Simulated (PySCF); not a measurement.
Compound: C6H8AsF3.
Atom-mapped SMILES: `[F:1][C:2]([F:3])=[C:4]([F:5])[C@@H:6]1[CH2:7][CH2:8][CH2:9][AsH:10]1` (hydrogens: H11 on C6; H12, H13 on C7; H14, H15 on C8; H16, H17 on C9; H18 on As10)

Structure used (PBE0-D3(BJ)/def2-SVP), in Å, numbered top down from 1:
```xyz
18
C6H8AsF3 angstrom
F      3.3718    0.4519    0.7354
C      3.0482    0.0241   -0.4643
F      4.1042   -0.2287   -1.1945
C      1.7860   -0.1216   -0.8737
F      1.5858   -0.5807   -2.1163
C      0.5778    0.1798   -0.0798
C     -0.4220   -0.9751    0.0139
C     -1.7435   -0.4168    0.5209
C     -2.1486    0.7725   -0.3509
As    -0.4686    1.7455   -0.8139
H      0.8980    0.4892    0.9262
H     -0.0354   -1.7746    0.6681
H     -0.5570   -1.4129   -0.9893
H     -2.5289   -1.1899    0.5354
H     -1.6153   -0.0826    1.5653
H     -2.6338    0.4448   -1.2814
H     -2.8402    1.4524    0.1665
H     -0.3985    1.2291   -2.2476
```

Computed, not measured: TDDFT B3LYP/def2-SVPD, vertical, gas phase, core orbitals frozen in the response in PySCF. Relativistic effects, spin–orbit coupling among them, are left out although an element past zinc is present.

Ground-to-excited transition dipoles (e·a0, same axes as the geometry; the sign carries no meaning), for the states with f of 0.002 or more among the lowest 7:

| state | E (eV) | μx | μy | μz |
| --- | --- | --- | --- | --- |
| S1 | 5.651 | -0.657 | 0.072 | -0.185 |
| S2 | 5.742 | 0.031 | 0.118 | 0.197 |
| S3 | 5.897 | -0.404 | 0.296 | -0.198 |
| S4 | 6.187 | 0.824 | -0.759 | 0.173 |
| S5 | 6.271 | -0.467 | 0.192 | 0.239 |
| S6 | 6.424 | -0.372 | -0.228 | -0.085 |
| S7 | 6.555 | 0.216 | 0.008 | -0.097 |

Task: What oscillator strength does each state have?

Result: f = (2/3) ΔE |μ|² with ΔE in hartree (27.2114 eV).

```tsv
state	|μ|² (au)	|μ| (D)	f
S1	0.471	1.74	0.065
S2	0.053	0.59	0.008
S3	0.290	1.37	0.042
S4	1.286	2.88	0.195
S5	0.312	1.42	0.048
S6	0.198	1.13	0.031
S7	0.056	0.60	0.009
```

Task: Which bond between heavy atoms lies closest to the direction of the S4 transition dipole?

Result: C6–As10, at 18° from it; next C7–C8 at 34°.

Task: What angle do the transition dipoles of S4 and S6 make?

Result: |cos θ| = |μa·μb| / (|μa| |μb|) = 0.29, so θ ≈ 73° (taken between 0 and 90°, since the signs are arbitrary).

Task: How is the summed strength of these states shared among x, y and z?

Result: (2/3) Σ ΔE μα² gives 0.249 for x, 0.117 for y and 0.032 for z, 0.398 in all.

Task: What peak molar absorption coefficient would the strongest computed level give as a lone Gaussian band 0.3 eV wide at half height?

Result: ε(max) = 2.175×10⁸ f / FWHM, with the width in cm⁻¹. S4: 2.175×10⁸ × 0.1948 / 2420 ≈ 18000 L mol⁻¹ cm⁻¹.

All these states lie below the vertical ionisation energy of 8.61 eV (ΔSCF).

One conformer stands for the species.

The TDDFT B3LYP/def2-SVPD run behind this (18 atoms in its input) took 4.5 min of wall time on one thread (processor not recorded).
